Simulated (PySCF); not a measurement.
Predicted microwave data (PySCF, PBE0-D3(BJ)/def2-SVP geometry optimisation, gas phase) for one isomer of C4H5BCl2:

| Item | Value |
| --- | --- |
| Rotational constants | A = 3363, B = 902.2, C = 711.4 MHz |
| Dipole components | \|μa\| = 2.44 D, \|μb\| = 0.78 D, \|μc\| = 0.00 D |
| Inertial defect | -0.01 u·Å² |
| κ | -0.86 |

Question: Which candidate fits, each taken in the one conformer that was computed?
A. `[CH3:1][C:2]1=[CH:3][C@H:4]1[B:5]([Cl:6])[Cl:7]` with C3–C4–B5–Cl6 -153°
B. `CC=C=CB(Cl)Cl`
C. `[CH2:1]=[CH:2]/[CH:3]=[CH:4]\[B:5]([Cl:6])[Cl:7]` with C1–C2–C3–C4 180°
D. `CCC#CB(Cl)Cl`

Answer: C. It is C=C/C=C\B(Cl)Cl, an asymmetric top, point group Cs. The candidates at the same level (rigid rotor, commonest isotopes):

```json
{"SMILES": "CC1=C[C@H]1B(Cl)Cl", "A (MHz)": "2577", "B (MHz)": "1120", "C (MHz)": "934.6", "μa (D)": "2.52", "μb (D)": "0.43", "μc (D)": "0.12", "Δ (u·Å²)": "-106.70", "point group": "C1", "rotor": "asymmetric top"}
{"SMILES": "CCC#CB(Cl)Cl", "A (MHz)": "2820", "B (MHz)": "740.2", "C (MHz)": "590.9", "μa (D)": "3.07", "μb (D)": "0.38", "μc (D)": "0.04", "Δ (u·Å²)": "-6.80", "point group": "near Cs", "rotor": "asymmetric top"}
{"SMILES": "C=C/C=C\\B(Cl)Cl", "A (MHz)": "3363", "B (MHz)": "902.2", "C (MHz)": "711.4", "μa (D)": "2.44", "μb (D)": "0.78", "μc (D)": "0.00", "Δ (u·Å²)": "-0.01", "point group": "Cs", "rotor": "asymmetric top"}
{"SMILES": "CC=C=CB(Cl)Cl", "A (MHz)": "3276", "B (MHz)": "840.5", "C (MHz)": "700.1", "μa (D)": "2.53", "μb (D)": "0.59", "μc (D)": "0.06", "Δ (u·Å²)": "-33.70", "point group": "C1", "rotor": "asymmetric top"}
```

`CC=C=CB(Cl)Cl` has B 7 % too low; `CC1=C[C@H]1B(Cl)Cl` has C 31 % too high; `CCC#CB(Cl)Cl` has B 18 % too low. In the right answer the mirror of this Cs structure is the ab plane, so μc vanishes by symmetry. No structure here is proved a minimum.

Cost: 4 timed runs behind this (PBE0-D3(BJ)/def2-SVP geometry optimisation; inputs of 12 atoms) took 39 s to 2.4 min of wall time each, on one thread of Arm Neoverse N1 or Arm Neoverse V1 (where recorded). Some hosts were shared with other jobs.
